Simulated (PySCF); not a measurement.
Isomers of C5H10OSi. The calculation used TDDFT wB97X-D/def2-SVPD, vertical, gas phase, core orbitals frozen in the response in PySCF. Geometries: PBE0-D3(BJ)/def2-SVP; one conformer of each isolated species. Triplets are in the Tamm–Dancoff approximation. 'Strongest' means the level of largest summed f among the lowest 10 singlets; it needn't be the same kind of state in each.

Question: Rank by computed lowest singlet excitation energy, lowest first.
A. `C(=C)[C@@H]1CO[SiH2]C1`
B. `C=C/C=C(/C)O[SiH3]`
C. `C=C/C=C/CO[SiH3]`
D. `C=C/C=C\CO[SiH3]`
E. `[SiH2](CC#CC)OC`
F. `CO[C@@H]1C=CC[SiH2]1`

Answer: B (5.36 eV), D (5.54 eV), C (5.74 eV), F (6.22 eV), E (6.43 eV), A (7.15 eV).

| SMILES | S1 (eV) | gap (eV) | HOMO (eV) | T1 (eV) | f (S1) | strongest (eV) | S1 mainly |
| --- | --- | --- | --- | --- | --- | --- | --- |
| C=C/C=C(/C)O[SiH3] | 5.36 | 8.92 | -7.68 | 3.07 | 0.835 | 5.36 | H→L (97%) |
| C=C/C=C\CO[SiH3] | 5.54 | 9.12 | -8.41 | 3.11 | 0.691 | 5.54 | H→L (97%) |
| C=C/C=C/CO[SiH3] | 5.74 | 9.25 | -8.50 | 3.23 | 0.917 | 5.74 | H→L (97%) |
| CO[C@@H]1C=CC[SiH2]1 | 6.22 | 10.69 | -8.73 | 4.41 | 0.025 | 7.17 | H→L (92%) |
| CC#CC[SiH2]OC | 6.43 | 10.96 | -8.84 | 5.40 | 0.000 | 7.77 | H→L+4 (68%) |
| C=C[C@@H]1CO[SiH2]C1 | 7.15 | 11.12 | -9.34 | 4.48 | 0.006 | 7.27 | H-1→L+2 (34%) |

H and L stand for HOMO and LUMO.

Time and hardware: 6 timed runs behind this (TDDFT wB97X-D/def2-SVPD; inputs of 17 atoms) needed 79 s to 3.9 min of wall time each (median 2.3 min), on one thread of Arm Neoverse V1 or Arm Neoverse V2. The hosts were shared with other jobs, which can slow a run.
